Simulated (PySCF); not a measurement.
**Structure elucidation problem**

Molecular formula: C7H9N. Simulated spectra:

¹H NMR (300 MHz, computed): δ 7.47 (m, 2H), 7.36 (m, 1H), 7.29 (m, 2H), 3.56 (s, 2H), 0.33 (br s, 2H).

¹³C{¹H} NMR (computed): δ 152.5 (C), 134.8 (CH, 2C), 133.1 (CH, 2C), 132.3 (CH), 52.3 (CH2).

[PySCF 2.14.0 with density-fitted response routines: PBE0-D3(BJ)/def2-SVP structure; PBE0/pcSseg-1 with gauge-including orbitals; couplings computed with B3LYP/pcJ-1 (spin–dipole term only in couplings to heteroatoms); no relativistic terms; fast rotation and ring inversion assumed for equivalent nuclei; single conformer; no solvent]

References, each an isolated molecule treated in the same way: ¹H, ¹³C against TMS.

Which candidate is it?
A. C=C(C)n1cccc1
B. NCc1ccccc1
C. Cc1cccc(N)c1
D. C=C(/C=C\C#N)CC

## Answers

B. 

- The formula gives 4 degrees of unsaturation (1 ring in the answer).
- 5 carbon signals for 7 carbons: some carbons are equivalent by symmetry or fast rotation.
- Carbon types of the structure: 1 × C, 5 × CH, 1 × CH2, leaving 2 H on heteroatoms.
- δC 152.5: substituted aromatic carbon.
- δC 134.8, 133.1, 132.3: aromatic CH; the aromatic region.
- δC 52.3: sp3 CH2 bonded to N, on an aromatic ring; the inductive effect lowers its shielding.
- δH 3.56: hydrogen on an sp3 CH2 bonded to N, on an aromatic ring; its carbon carries N, which withdraws density.
- δH 0.33: hydrogen on an amine nitrogen; exchangeable, gas-phase position.

The others: Cc1cccc(N)c1 would give 7 carbon signals, not 5; C=C(/C=C\C#N)CC would give 7 carbon signals, not 5; C=C(C)n1cccc1 would give 5 signals for carbon-bound and other non-exchanging H, not 4.

The OH or NH signal is concentration- and solvent-dependent in practice; the value given is the gas-phase one. Multiplet labels drop couplings under 1 Hz and merge nearly equal ones. Couplings among chemically equivalent protons are left out too, so labels in AA′BB′ or AA′XX′ sets are apparent multiplicities. Unscaled 3J(H,H) at this level run about 10 % above measured values. Shifts are as computed. Against solution values, carbons near 30 ppm lie about +2 ppm off and those near 130 ppm about +5 ppm. Of 1211 compounds with measured shifts, 218 miss one by over three times the rms of a fit or turn the order of signals round; such compounds aren't used in these exercises. Couplings to exchangeable protons are dropped.

Wall-clock times with 17 atoms in the input: PBE0/pcSseg-1 NMR shielding (4 runs), 18 to 33 s each; B3LYP/pcJ-1 indirect spin-spin coupling, 62 s. They ran on one thread (processor not recorded). The times give a sense of scale, and aren't a controlled comparison.
